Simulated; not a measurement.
Initial-state core-level shifts of the actinium ion Ac+ when its valence configuration changes from [Rn] 7s2. Calculated with a radial shooting solver on a logarithmic mesh with Libxc functionals: scalar-relativistic Kohn-Sham, PBE, spin-unpolarised, spherical densities, point nucleus. Shifts are changes of the shell-averaged eigenvalues in eV (positive: less bound).

valence              3p      3d      5s      6s
6d1 7s1          +1.358  +1.364  +1.336  +1.297
7s1 7p1          -1.324  -1.325  -1.317  -1.281
5f1 7s1          +4.730  +4.720  +4.696  +3.431
6d0.5 7s1 7p0.5  +0.030  +0.033  +0.021  +0.012
6d1 7p1          +0.054  +0.060  +0.036  +0.022
5f2              +6.828  +6.812  +6.819  +4.977
5f1 6d1          +5.540  +5.535  +5.500  +4.322
6d1.5 7p0.5      +1.344  +1.352  +1.315  +1.275
6d0.5 7s1.5      +0.693  +0.696  +0.681  +0.658

Run times: 10 timed runs behind this needed 0.19 to 0.25 s of wall time each (median 0.21 s), on one thread (processor not recorded).
